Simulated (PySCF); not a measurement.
Compound: 4-fluoropyridine, C₅H₄FN.
Structure used (GFN2-xTB, normal-mode sample at 300 K), in Å, numbered top down from 1:
```
atom  x, y, z in Å
F1    -0.237    2.495   -0.081
C2    -0.145    1.147    0.074
C3     1.129    0.598    0.079
C4     1.220   -0.780    0.033
N5     0.172   -1.596   -0.042
C6    -1.032   -1.057   -0.066
C7    -1.252    0.278    0.013
H8     2.138    1.124   -0.033
H9     2.138   -1.274    0.111
H10   -1.781   -1.880    0.066
H11   -2.212    0.701   -0.027
```

Level of theory: TDDFT wB97X-D/def2-SVPD, vertical, gas phase, core orbitals frozen in the response in PySCF 2.14.0, density-fitted response routines. This is a thermally displaced structure (GFN2-xTB, normal-mode sample at 300 K), isolated molecule.

Ground-to-excited transition dipoles (e·a0, same axes as the geometry; the sign carries no meaning), for the states with f of 0.002 or more among the lowest 5:

```
state  E (eV)      μx      μy      μz
   S1   5.117  -0.064   0.027  -0.172
   S3   5.706  -0.319  -0.035   0.006
   S5   7.243   1.510   0.235   0.082
```

(1) Work out the oscillator strengths.

(2) What angle do the transition dipoles of S3 and S5 make?

(3) What peak molar absorption coefficient would the strongest computed level give as a lone Gaussian band 0.4 eV wide at half height?

Results:

(1) f = (2/3) ΔE |μ|² with ΔE in hartree (27.2114 eV).

```
state  |μ|² (au)  |μ| (D)      f
   S1      0.034     0.47  0.004
   S3      0.103     0.82  0.014
   S5      2.340     3.89  0.415
```

(2) |cos θ| = |μa·μb| / (|μa| |μb|) = 1.00, so θ ≈ 5° (taken between 0 and 90°, since the signs are arbitrary).

(3) ε(max) = 2.175×10⁸ f / FWHM, with the width in cm⁻¹. S5: 2.175×10⁸ × 0.4153 / 3226 ≈ 28000 L mol⁻¹ cm⁻¹.

The TDDFT wB97X-D/def2-SVPD run behind this (11 atoms in its input) needed 18 s (wall time) on one thread (processor not recorded).
